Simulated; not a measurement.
Here is a job for the program.
Input:
```yaml
crystal:
  periodic: [false, false, false]
  atoms:
    - {symbol: C, position_ang: [0.31713830, 0.54782505, -0.19540831]}
    - {symbol: C, position_ang: [-0.03599745, -0.70869134, 0.06198081]}
    - {symbol: O, position_ang: [0.81236598, 1.62949696, 0.08359265]}
    - {symbol: O, position_ang: [-1.13968581, -1.34581562, 0.02327185]}
    - {symbol: H, position_ang: [0.93171368, -1.30425298, -0.05435090]}
basis:
  gaussian:
    orbitals: 6-31G*
hamiltonian:
  xc: r2scan
total_charge: -1
```

Predict the number of basis functions from the program with R2SCAN/6-31G*.

62

Estimate the total energy that R2SCAN/6-31G* returns for this input.

-227.0754 Eh

A gas-phase anion may not be bound at this level; its values then depend on the basis.
